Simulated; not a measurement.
Computed with an electronic-structure code on PBE0-D4/def2-TZVP structures; ΔE is electronic, products minus reactants. CCSD(T)/CBS is the MP2 limit (def2-TZVPP, def2-QZVPP) plus CCSD(T) − MP2 in def2-TZVPP, frozen cores. Functionals use def2-TZVPP. B3LYP here is the variant with VWN-RPA as its local correlation; programs differ in this. For Se outer-core shells are correlated without core-valence functions, which leaves a few kJ/mol of doubt a bond. Scalar relativity is left out up to krypton. Each species was taken in one conformer, which may not be the lowest.

Consider the redistribution: `C[Si]1([SeH])CO1` + `N[SiH](F)S` → `N[SiH](F)[SeH]` + `C[Si]1(S)CO1`.

(1) Is it downhill or uphill in electronic energy at CCSD(T)/CBS, and by how much? (Estimate.)

(2) What do these levels give: PBE-D4, B3LYP-D4, ωB97M-V, PBE, HF/def2-TZVPP, MP2/def2-TZVPP, SCS-MP2/def2-TZVPP, CCSD/def2-TZVPP, CCSD(T)/def2-TZVPP, HF/def2-QZVPP, SCS-MP2/def2-QZVPP, CCSD/CBS(def2)? (Estimate.)

Largest T1 diagnostic among the species: 0.012.

## Answers

(1) The calculation gave: Uphill: ΔE = +1.8 kcal/mol.

(2) The program gave: PBE-D4 1.8, B3LYP-D4 1.7, ωB97M-V 1.7, PBE 1.8, HF/def2-TZVPP 1.4, MP2/def2-TZVPP 1.9, SCS-MP2/def2-TZVPP 1.8, CCSD/def2-TZVPP 1.7, CCSD(T)/def2-TZVPP 1.8, HF/def2-QZVPP 1.4, SCS-MP2/def2-QZVPP 1.8, CCSD/CBS(def2) 1.7 kcal/mol.

Wall-clock times of runs on species here (8 to 11 atoms): PBE-D4/def2-TZVPP single point (4 runs), 2.2 to 14 s each; CCSD(T)/def2-TZVPP single point (4 runs), 68 s to 7 min each. They ran on 2 to 4 threads of Arm Neoverse V2 or Intel Xeon at 2.5 GHz (where recorded). Some hosts were shared, so the times are rough. The program was a development build.
